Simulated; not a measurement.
A nudged elastic band was laid between two geometries of CH9GaSiSn (13 atoms, charge 0, multiplicity 1).

Level of theory: RKS PBE0-D4/def2-SVP.

```json
{"movable images": "5", "climbing image": "yes", "spring": "5.0 eV/Å²", "optimiser": "quadratic models (default)", "start path": "through a guess of the saddle point", "force threshold": "0.05 eV/Å", "iteration limit": "56", "end points": "relaxed"}
```

Image 0:

```xyz
13
Properties=species:S:1:pos:R:3
Ga -1.351 2.514 0.055
C -0.786 0.711 0.613
Si 0.450 -0.019 -0.607
Sn 1.194 -2.391 0.053
H -2.610 2.677 -0.872
H -0.509 3.761 0.508
H -0.307 0.754 1.605
H -1.658 0.039 0.670
H 1.663 0.857 -0.700
H -0.148 -0.071 -1.982
H 2.262 -3.076 -1.100
H -0.170 -3.424 0.196
H 1.991 -2.367 1.573
```

Image 6:

```xyz
13
Properties=species:S:1:pos:R:3
Ga -1.340 2.521 0.062
C -0.776 0.717 0.620
Si 0.432 -0.028 -0.619
Sn 1.194 -2.391 0.055
H -0.521 3.773 0.543
H -2.578 2.679 -0.893
H -0.285 0.759 1.606
H -1.654 0.053 0.690
H 1.643 0.846 -0.751
H -0.198 -0.097 -1.977
H 2.338 -3.033 -1.051
H -0.148 -3.461 0.115
H 1.912 -2.372 1.615
```

Problem. What changes between the two ends?

Solution. No bond is made or broken. The height of Ga1 over the plane of its neighbours goes from -0.02 to 0.02 Å. The two ends are copies of one structure, up to a mirror image or an exchange of like atoms.

Problem. Give the energies along the band, and the barrier.

Solution. The run converged. The highest image is number 3 of 0 to 6, 5.6 kJ/mol above the ends, which have the same energy within 2 meV. A vibrational analysis at the climbing image gives one clearly imaginary mode, 98i cm⁻¹: a first-order saddle point.

```tsv
image	path coordinate (Å)	energy (kJ/mol)	height of Ga1 over the plane of its neighbours (Å)
0	0.00	0.0	-0.02
1	0.97	1.1	-0.01
2	1.93	3.9	0.00
3	2.90	5.6	0.00
4	3.86	4.1	0.00
5	4.82	1.2	0.01
6	5.79	0.0	0.02
```

Problem. What is the geometry of the highest image?

Solution. 
```xyz
13
Properties=species:S:1:pos:R:3
Ga -1.288 2.579 0.101
C -0.670 0.773 0.627
Si 0.339 -0.104 -0.690
Sn 1.176 -2.425 0.038
H -0.924 3.150 -1.318
H -2.140 3.430 1.115
H -0.088 0.873 1.562
H -1.562 0.179 0.894
H 1.531 0.730 -1.056
H -0.479 -0.262 -1.935
H 2.175 -3.152 -1.152
H -0.138 -3.491 0.340
H 2.087 -2.315 1.490
```

Problem. What are the harmonic wavenumbers there?

Solution. 98i, 47, 68, 71, 109, 310, 314, 384, 398, 437, 506, 584, 612, 667, 726, 737, 741, 766, 770, 802, 924, 970, 1020, 1357, 1908, 1915, 1923, 1958, 1971, 2198, 2209, 3060, 3121 cm⁻¹.

Run time: 7.9 min on 2 threads of Arm Neoverse V1, on a shared host, peak memory 0.4 GiB.
